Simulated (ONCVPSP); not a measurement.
LDA (Perdew-Wang 92) ONCV dataset for caesium, fully relativistic all-electron reference.

* Element: Cs (Z = 55)
* Generator: ONCVPSP 4.0.1
* Type: optimised norm-conserving Vanderbilt (ONCV)
* Functional: LDA (Perdew-Wang 92)
* Relativity: fully relativistic
* Frozen core: [Kr] 4d10
* Valence charge: 9
* Reference configuration: 5s2 5p6 5d1
* Partial waves: 5s: rc 2.45 bohr, ncon 4, nbas 8, qcut 4.1 1/bohr, 1 projector; 5p: rc 2.00 bohr, ncon 3, nbas 8, qcut 3.9 1/bohr, 2 projectors, debl 2.1 Ha; 5d: rc 4.00 bohr, ncon 3, nbas 7, qcut 2.8 1/bohr, 2 projectors, debl 2.6 Ha
* Local potential: polynomial inside 1.75 bohr (lpopt 5, dvloc0 0 Ha)
* Core correction: Teter function, fcfact 5, rcfact 1.15

Open shells are filled in proportion to 2j + 1.

All-electron outer shells of the reference configuration (LDA (PZ), scalar-relativistic, ld1.x):

```csv
shell,level (eV),outermost node (bohr),outermost maximum (bohr)
5s,-26.95,0.82,1.54
5p,-13.69,0.89,1.79
5d,-0.62,1.06,3.46
```

Calculated quality:

| Item | Value |
| --- | --- |
| Cutoffs needed | 7.9 Ha and 52 Ha (the cutoffs (Ha) at which the residual kinetic energy of the hardest occupied pseudo-wave falls to 1 and 0.1 mHa per electron) The cutoffs count occupied waves only; projector 2 of the d channel, the hardest unoccupied one, needs 26 Ha at the loose tolerance. |
| Ghost test | ghosts flagged at negative energy: s at -8.2 eV; GHOST(+) flagged for d5/2 at 72.6 eV, d3/2 at 74.0 eV, p3/2 at 138.9 eV; a true bound ghost makes a file unfit for plane-wave use |
| Configuration tests | 2 of 4 tests not solved or not reliable |
| rms error of d²Exc/dni dnj | 7.30 mHa without and 4.61 mHa with the model core |

Generation and tests took about 9.4 s on one core of a shared server CPU.
